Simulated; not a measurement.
Values are calculated unless marked as measured or tabulated.
Species: Ho. Configuration: [Xe] 4f11 6s2 (the NIST ground configuration). Code: a radial shooting solver on a logarithmic mesh with Libxc functionals. Model: non-relativistic Kohn-Sham, TASK exchange with Perdew-Wang LDA correlation, spin-unpolarised, spherical densities, point nucleus; meta-GGA in the generalised Kohn-Sham scheme; relativity is left out, which matters for an element this heavy.

Unscreened Slater integrals over Kohn-Sham orbitals (cm^-1).

integral,value
"F0(6s,6s)",42226
"F0(6s,4f)",54666
"G3(6s,4f)",1080.5
"F0(6s,5p)",53070
"G1(6s,5p)",2306.0
"F0(6s,5s)",53427
"G0(6s,5s)",1394.0
"F0(4f,4f)",259210
"F2(4f,4f)",121050
"F4(4f,4f)",75550
"F6(4f,4f)",54246
"F0(4f,5p)",154530
"F2(4f,5p)",50170
"G2(4f,5p)",25269
"G4(4f,5p)",19509
"F0(4f,5s)",168970
"G3(4f,5s)",27324
"F0(5p,5p)",127430
"F2(5p,5p)",68483
"F0(5p,5s)",134300
"G1(5p,5s)",92007
"F0(5s,5s)",142620

Derived for the open shells (J is the average intra-shell exchange parameter used in DFT+U). 4f: F4/F2 = 0.624, F6/F2 = 0.448, J = (286 F2 + 195 F4 + 250 F6)/6435 = 9777 cm^-1.

Cost: the calculation behind this needed 0.21 s (wall time) on one thread (processor not recorded).
